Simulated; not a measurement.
Input (PBE0/def2-TZVP):

Input:
```yaml
crystal:
  periodic: [false, false, false]
  atoms:
    - {symbol: Ge, position_ang: [0.12479530, -0.15344757, 0.38922737]}
    - {symbol: F, position_ang: [-1.03543107, 1.26251534, 0.24928679]}
    - {symbol: F, position_ang: [1.34647377, 0.50266349, -0.81396818]}
    - {symbol: F, position_ang: [-0.75475931, -1.21958748, -0.81923815]}
basis:
  gaussian:
    orbitals: def2-TZVP
hamiltonian:
  xc: {name: PBE0}
total_charge: -1
```

End of the output:

```
integrals: 0.05 GiB planned
869 factors; their error is unknown
mean field: 0.51 GiB planned
mean field evaluation 1: about -64662.2328 eV, gradient 1.9e1 eV
mean field evaluation 2: about -64662.2261 eV, gradient 2.2e1 eV
mean field evaluation 4: about -64662.6633 eV, gradient 1.2e0 eV
mean field evaluation 8: about -64662.9677 eV, gradient 1.3e-1 eV
mean field -64662.96775496 eV, -2376.3202348610 hartree, gradient 2.6e-5 eV, S^2 0.000000; 0 other end points of the search recorded, 0 dependent functions left out
reference -64662.96777039 eV, -2376.3202354280 hartree; 30, 30 occupied and 111, 111 virtual orbitals, 869 factors
Total energy: -64662.96777039 eV, -2376.3202354280 hartree
```

It need not be the lowest isomer of its formula. Whether it binds its extra electron was not tested at this geometry.
